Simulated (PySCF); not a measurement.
Zr(C5H4Me)(NH2)3, C6H13N3Zr (singlet state).
Bonds: Zr1–C2, Zr1–C4, Zr1–C5, Zr1–C6, Zr1–C7, Zr1–N15, Zr1–N18, Zr1–N21, C2–C3, C2–C4, C2–C7, C4–C5, C5–C6, C6–C7. Hydrogens: H8, H9, H10 on C3; H11 on C4; H12 on C5; H13 on C6; H14 on C7; H16, H17 on N15; H19, H20 on N18; H22, H23 on N21.

Definitions: NICS(0) = −σiso at the ring centroid; NICS(1) = −σiso and NICS(1)zz = −σzz at ±1 Å along the ring normal z. Level: GIAO PBE0/pcSseg-1 (def2-TZVP on Zr) (PySCF, non-relativistic apart from core potentials, gas phase) on the PBE0-D3(BJ)/def2-SVP geometry, one conformer. Atoms past krypton carry core potentials. Spin–orbit coupling is left out although an atom past zinc is present.

Ring bond lengths (Å), with Mayer bond orders in brackets: C2–C4 1.416 (1.26), C4–C5 1.420 (1.25), C5–C6 1.413 (1.27), C6–C7 1.415 (1.27), C7–C2 1.423 (1.23).

Problem. What do the NICS probes read (ppm)?

Solution. 
```tsv
ring	type	NICS(0)	NICS(1), two faces	NICS(1)zz, two faces	rms pucker (Å)	centre to ring atoms, mean (Å)
C2–C4–C5–C6–C7	5-membered carbocycle	-17.4	-10.7 / -24.4	-28.2 / -24.1	0.01	1.21
```

Problem. What do they say, and how far can they be read as aromaticity?

Solution. 
- C2–C4–C5–C6–C7: mean NICS(1)zz -26.1 ppm, shielded. C2, C4, C5, C6, C7 have four or more neighbours, so the value isn't read as a sign of a π ring current. The two faces differ by 4.1 ppm, so no symmetry operation interchanges them.

Problem. Give the inner angles of the rings.

Solution. 
- C2–C4–C5–C6–C7: C2 107.0°, C4 108.6°, C5 107.9°, C6 107.8°, C7 108.6°; sum 540.0° against 540° for a flat convex ring.

Problem. What are the shieldings of the ring atoms and their hydrogens in the same run (means over atoms taken as equivalent)?

Solution. 
```
   atoms                     environment  σ isotropic (ppm)
      C2     carbon bonded to 3 C and Zr               56.3
 C4 (×2)  carbon bonded to 2 C, Zr and H               70.7
 C5 (×2)  carbon bonded to 2 C, Zr and H               70.9
H11 (×2)              hydrogen on carbon              25.37
H12 (×2)              hydrogen on carbon              25.11
```

Problem. How do the values depend on the level or the medium?

Solution. 
| level | NICS(0), C2–C4–C5–C6–C7 | mean NICS(1)zz, C2–C4–C5–C6–C7 |
| --- | --- | --- |
| PBE0/pcSseg-1 (def2-TZVP on Zr), gas | -17.4 | -26.1 |
| wB97X-D/pcSseg-1 (def2-TZVP on Zr), gas | -17.4 | -26.8 |

The geometry is the same throughout.

Wall-clock times with 23 atoms in the input: wB97X-D/pcSseg-1 Zr:def2-TZVP NMR shielding, 4.4 min; PBE0/pcSseg-1 Zr:def2-TZVP NMR shielding, 4.4 min. They ran on one thread of Intel Xeon at 2.5 GHz. The times give a sense of scale, and aren't a controlled comparison. The hosts were shared with other jobs, which can slow a run.
